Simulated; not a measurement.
Reactions of `C=CC[SiH](F)F`.

Isolated molecules relaxed with PBE0-D4/def2-TZVP; ΔE leaves out vibrations. CCSD(T)/CBS adds triple-zeta CCSD(T) − MP2 to the extrapolated MP2 energy (def2 sets, frozen cores). This one scheme is used for every species. Functionals use def2-TZVPP. For Br, Se outer-core shells are correlated without core-valence functions, which leaves a few kJ/mol of doubt a bond. Scalar relativity is left out up to krypton. One conformer a species, not always the lowest.

| reaction | PBE-D4 (kJ/mol) | r2SCAN-D4 (kJ/mol) | CCSD(T)/CBS(def2) (kJ/mol) |
| --- | --- | --- | --- |
| `C=CC[SiH](F)F` + `N=C[SeH]` → `C=C[Se]C=N` + `C[SiH](F)F` | -10 | -10 | -6 |
| `C=CC[SiH](F)F` + `N[SiH2]F` → `F[SiH2]N[SiH](F)F` + `C=CC` | -64 | -71 | -74 |
| `C=CC[SiH](F)F` + `C=CC` → `C=CC(=C)C` + `C[SiH](F)F` | -38 | -41 | -36 |
| `C=CC[SiH](F)F` + `O[SiH3]` → `F[SiH](F)O[SiH3]` + `C=CC` | -118 | -133 | -136 |
| `C=CC[SiH](F)F` + `N[SiH](Cl)Cl` → `F[SiH](F)N[SiH](Cl)Cl` + `C=CC` | -64 | -71 | -74 |
| `C=CC[SiH](F)F` + `[OH][AlH2]` → `C=CC[O][AlH2]` + `F[SiH2]F` | 101 | 103 | 102 |
| `C=CC[SiH](F)F` + `F[Si](F)(F)[SiH3]` → `F[SiH](F)[Si](F)(F)F` + `C=CC[SiH3]` | 37 | 41 | 39 |
| `C=CC[SiH](F)F` + `CBr` → `C[SiH](F)F` + `C=CCBr` | -12 | -13 | -13 |
| `C=CC[SiH](F)F` + `[SiH3]S` → `C=CCS[SiH3]` + `F[SiH2]F` | 55 | 60 | 55 |

Largest T1 diagnostic: 0.013, for `F[Si](F)(F)[SiH3]`.

Wall times of runs on species here (5 to 13 atoms): PBE-D4/def2-TZVPP single point (22 runs), 0.55 to 5.5 s each on 2 to 4 threads, plus one NVIDIA H100 GPU for one of the runs; PBE0-D4/def2-TZVP vibrational analysis (19 runs), 4.1 s to 5.9 min each on 2 to 4 threads. They ran on various AMD EPYC, Arm Neoverse and Intel Xeon processors (where recorded). Some hosts and some GPUs were shared, and the program was a development build.
